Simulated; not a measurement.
Reactions of C₂H₈OSSi (`CO[SiH2]SC`).

Computed with an electronic-structure code on PBE0-D4/def2-TZVP structures; ΔE is electronic, products minus reactants. CCSD(T)/CBS is the MP2 limit (def2-TZVPP, def2-QZVPP) plus CCSD(T) − MP2 in def2-TZVPP, frozen cores. This one scheme is used for every species. Functionals use def2-TZVPP. Triplets are unrestricted, without spin–orbit coupling. For Ge outer-core shells are correlated without core-valence functions, which leaves a few kJ/mol of doubt a bond. Scalar relativity is left out up to krypton. Each species was taken in one conformer, which may not be the lowest.

```tsv
reaction	ωB97X-V (kJ/mol)	ωB97M-V (kJ/mol)	HF/CBS(def2) (kJ/mol)	CCSD(T)/CBS(def2) (kJ/mol)
`CO[SiH2]SC` + `[SiH3]S` → `CO[SiH2]S[SiH3]` + CH₃SH	-5	-6	-4	-6
`CO[SiH2]SC` → `[CH2]` (triplet) + `CS[SiH2]O`	397	386	244	381
`CO[SiH2]SC` + `[OH][GeH3]` → `CO[SiH2][O][GeH3]` + CH₃SH	-54	-54	-82	-54
`CO[SiH2]SC` + H₂ → `CO[SiH3]` + CH₃SH	50	53	21	55
`CO[SiH2]SC` + `C[SiH2]O` → `CO[SiH2]C` + `CO[SiH2]S`	46	48	34	52
`CO[SiH2]SC` + `[OH][GeH]([OH])[GeH3]` → `[CH3][Ge]([OH])([OH])[GeH3]` + `CS[SiH2]O`	-91	-96	-80	-102
`CO[SiH2]SC` → `[CH2]` (triplet) + `CO[SiH2]S`	442	433	278	431
`CO[SiH2]SC` → CH₃OH + `CS[SiH]`	272	256	264	259
`CO[SiH2]SC` + NH₃ → `CO[SiH2]N` + CH₃SH	4	4	-12	7
`CO[SiH2]SC` + `BCl` → `CS[SiH2]BCl` + CH₃OH	121	125	144	121
```

Largest T1 diagnostic: 0.016, for `CS[SiH]`.

Wall times of runs on species here: PBE0-D4/def2-TZVP vibrational analysis (16 runs), 0.15 s to 3.7 min each. They ran on 2 to 4 threads of various AMD EPYC, Arm Neoverse and Intel Xeon processors (where recorded), plus one NVIDIA H100 GPU for 2 of the runs. Some shared hosts and GPUs; development build.
